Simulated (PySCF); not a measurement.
Two species compared at the same levels of theory.

First species: RuO3S (singlet state).
Cartesian coordinates in Å at the PBE0-D3(BJ)/def2-SVP level; atoms count from 1:
```
atom  x, y, z in Å
Ru1    0.0123    0.0485    0.0783
O2    -0.3045   -0.9367    1.3871
O3     1.5937    0.5764    0.1283
O4    -1.0257    1.3549    0.0758
S5    -0.2758   -1.0431   -1.6694
```

Second species: CBrF3.
Geometry (PBE0-D3(BJ)/def2-SVP, Å), atoms numbered from 1 in this order:
```
atom  x, y, z in Å
F1    -0.5806   -0.6057   -1.0727
C2    -0.1158    0.0041   -0.0009
F3    -0.5958   -0.5922    1.0718
F4    -0.5220    1.2574   -0.0114
Br5    1.8142   -0.0636    0.0132
```

Levels: wB97X-D/def2-SVPD for dipole moment, HOMO energy, LUMO energy, HOMO–LUMO gap and static isotropic polarisability; TDDFT wB97X-D/def2-SVPD for lowest singlet excitation; TDA wB97X-D/def2-SVPD for lowest triplet excitation (Tamm–Dancoff). Geometries: PBE0-D3(BJ)/def2-SVP. Each structure is a single optimised conformer of the isolated species (atoms past krypton carry core potentials, spin–orbit coupling is left out). Electronic properties by PySCF.

Values for the first species:

| Quantity | Value |
| --- | --- |
| Dipole moment | 1.38 D |
| HOMO energy | -10.74 eV |
| LUMO energy | -3.58 eV |
| HOMO–LUMO gap | 7.16 eV |
| Lowest singlet excitation | 1.88 eV |
| Lowest triplet excitation (Tamm–Dancoff) | 1.39 eV |
| Static isotropic polarisability | 68.7 au |

Task: Estimate the same properties for the second species, and the change in each.

Result: 
```tsv
property	first	second	second less first
dipole moment	1.38 D	0.44 D	-0.94 D
HOMO energy	-10.74 eV	-11.17 eV	-0.43 eV
LUMO energy	-3.58 eV	0.62 eV	+4.20 eV
HOMO–LUMO gap	7.16 eV	11.79 eV	+4.63 eV
lowest singlet excitation	1.88 eV	6.35 eV	+4.47 eV
lowest triplet excitation (Tamm–Dancoff)	1.39 eV	5.60 eV	+4.21 eV
static isotropic polarisability	68.7 au	38.0 au	-30.7 au
```

On the first: S1 lies 5.28 eV below the HOMO–LUMO gap. The polarisability is 10.17 Å³ as a volume (1 au = 0.148185 Å³). Atoms past krypton carry effective core potentials; spin–orbit coupling is left out.

On the second: No computed singlet falls in the visible range (750 to 380 nm, 1.65 to 3.26 eV); S1 lies 3.09 eV above its blue end. S1 lies 5.44 eV below the HOMO–LUMO gap. Relativistic effects, spin–orbit coupling among them, are left out although an element past zinc is present.

Run times: of two timed runs behind this (TDDFT wB97X-D/def2-SVPD; inputs of 5 atoms), the shorter took 19 s of wall time and the longer 84 s, on one thread (processor not recorded).
